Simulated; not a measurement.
All-electron atom: F2+ in [He] 2s2 2p3.

All-electron calculation, non-relativistic Kohn-Sham, PBEsol, spin-polarised, spherical densities, point nucleus; open shells are filled with parallel spins first. Program: a radial shooting solver on a logarithmic mesh with Libxc functionals.

Energy parts (hartree):
total: -97.44000
kinetic: 97.23624
electron-nucleus: -223.36344
Hartree: 37.69092
exchange-correlation: -9.00373

Orbitals (lengths in bohr, moments of r in powers of bohr; r(90%) holds 90 % of the orbital's charge):
| orbital | occ. | eigenvalue (hartree) | <r^4> | <r> | r(90%) | <1/r> |
|---|---|---|---|---|---|---|
| 1s up | 1 | -25.99848 | 0.004683 | 0.1771 | 0.317 | 8.588 |
| 1s down | 1 | -25.88922 | 0.004584 | 0.1764 | 0.315 | 8.615 |
| 2s up | 1 | -2.57542 | 1.790 | 0.9119 | 1.43 | 1.597 |
| 2s down | 1 | -2.31266 | 2.078 | 0.9398 | 1.48 | 1.545 |
| 2p up | 3 | -1.89127 | 2.046 | 0.8813 | 1.47 | 1.491 |
| 2p down | 0 | -1.61645 | 2.681 | 0.9309 | 1.57 | 1.430 |

The highest occupied level is 2p up at -51.464 eV. Virial ratio -V/T = 2.00210.

The calculation behind this took 0.06 s on one thread (processor not recorded).
